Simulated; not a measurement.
Abridged output of a molecular run:

```
Functional definition: HF
1660 factors; integrals over basis functions are off by at most 1.2e-3 eV
mean field evaluation 1: about -17389.0347 eV, gradient 3.7e1 eV
mean field evaluation 2: about -17389.3497 eV, gradient 3.6e1 eV
mean field evaluation 4: about -17393.0426 eV, gradient 5.0e0 eV
mean field evaluation 8: about -17393.1226 eV, gradient 3.2e-1 eV
mean field -17393.12360990 eV, -639.1855031811 hartree, gradient 1.6e-6 eV, S^2 0.000000; 0 other end points of the search recorded, 0 dependent functions left out
10 core orbitals not correlated: weight in the atoms' cores, before any rotation towards them, 1.000 or more for the frozen orbitals, at most 0.000 for the correlated occupied ones
reference -17393.12360990 eV, -639.1855031811 hartree; 16, 16 occupied and 255, 255 virtual orbitals, 1660 factors
second order -25.30540218 eV of doubles, -0.00000000 eV of singles
cycle   1  -25.89486030 eV  change   -5.9e-1 eV  update   1.1e-1
cycle   2  -26.55387811 eV  change   -6.6e-1 eV  update   3.3e-2
cycle   3  -26.69324369 eV  change   -1.4e-1 eV  update   1.6e-2
cycle   4  -26.68835683 eV  change    4.9e-3 eV  update   4.4e-3
cycle   5  -26.68897102 eV  change   -6.1e-4 eV  update   2.1e-3
cycle   6  -26.68975754 eV  change   -7.9e-4 eV  update   6.3e-4
cycle   7  -26.68969297 eV  change    6.5e-5 eV  update   2.8e-4
cycle   8  -26.68973144 eV  change   -3.8e-5 eV  update   1.1e-4
cycle   9  -26.68973758 eV  change   -6.1e-6 eV  update   5.4e-5
cycle  10  -26.68970061 eV  change    3.7e-5 eV  update   1.8e-5
perturbative correction -1.25364791 eV, -0.0460707108 hartree
Total energy: -17421.06695841 eV, -640.2124022983 hartree
```

Its atoms:

Cartesian coordinates in Å:
```
C -2.060 -0.479 -1.640
C -1.133 -0.251 -0.900
B 0.013 0.067 0.046
C 1.088 1.137 -0.318
C 0.080 -0.706 1.420
Cl 1.128 -2.063 0.860
H -2.874 -0.683 -2.296
H 1.296 1.201 -1.387
H 2.023 1.013 0.232
H 0.672 2.113 -0.027
H -0.846 -1.146 1.784
H 0.613 -0.203 2.225
```

(1) Which basis set was used?
A. cc-pV(Q+d)Z
B. def2-QZVPP
C. cc-pV(D+d)Z
D. def2-TZVPP

(2) Write the keys of the input that set method, charge and spin (a neutral closed shell needs none for the last two).

Results:

(1) D. It gives 281 functions.

(2) 
```yaml
correlation: {method: ccsd_t}
```

Wall-clock time of a run on this molecule (12 atoms): CCSD(T)/def2-TZVPP single point, 4.9 min. It ran on 4 threads of Arm Neoverse V1. The host was shared, and the program was a development build.
